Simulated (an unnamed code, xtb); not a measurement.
# C3H5BF2Se: 5 structures ranked

5 gas-phase structures of C3H5BF2Se, from a drawn sample of its isomers (lower ones may exist). Each was relaxed with GFN2-xTB; where two conformers were screened, the lower at r2SCAN-D4/def2-SVP is listed:

A. `C=C[Se]CB(F)F`, a singlet
B. `FB(F)[C@@H]1CC[Se]1`, a singlet
C. `C=C([Se]C)B(F)F`, a singlet
D. `C[Se]/C=C\B(F)F`, a singlet
E. `FB(F)C1C[Se]C1`, a singlet

Question: Estimate their order in r2SCAN-D4/def2-SVP energy at these geometries, lowest first.

Answer: Calculated order at r2SCAN-D4/def2-SVP: B (0.0), D (3.6), E (4.7), C (5.1), A (7.3) kcal/mol. Less than 1 kcal/mol parts E and C, so the order within that pair means little.

Energies above the lowest of each column, in kcal/mol; the last columns are at PBE-D3(BJ)/def2-SVP geometries:

| structure | GFN2-xTB | HF/STO-3G | r2SCAN-D4/def2-SVP | PBE-D3(BJ)/def2-SVP | CCSD(T)/def2-SVP + ΔMP2/def2-TZVPP |
| --- | --- | --- | --- | --- | --- |
| B | 0.0 | 0.0 | 0.0 | 0.0 | 0.0 |
| D | 11.4 | 25.9 | 3.6 | 4.5 | 5.9 |
| E | 2.1 | 0.3 | 4.7 | 5.0 | 4.0 |
| C | 13.8 | 22.7 | 5.1 | 6.3 | 4.3 |
| A | 15.1 | 26.0 | 7.3 | 7.9 | 6.3 |

Every level run on B puts it lowest or level with the lowest. CCSD(T)/def2-SVP + ΔMP2/def2-TZVPP orders those it was run on as B (0.0), E (4.0), C (4.3), D (5.9), A (6.3) kcal/mol. Less than 1 kcal/mol parts E and C; D and A, so the order within those pairs means little. Flexible structures stand in one conformer each, not always the lowest. ΔMP2 is the change of the MP2 energy from the smaller to the larger basis.

Over these structures GFN2-xTB departs from r2SCAN-D4/def2-SVP by 4.5 kcal/mol on average once a common shift is removed. The r2SCAN-D4/def2-SVP energy: about 1.2 s on a shared host (unnamed code).

Hardware used for the timed runs behind this: 4 threads of Intel Xeon Platinum 8375C (Ice Lake). The machines were shared with other jobs. The unnamed code was a development build.
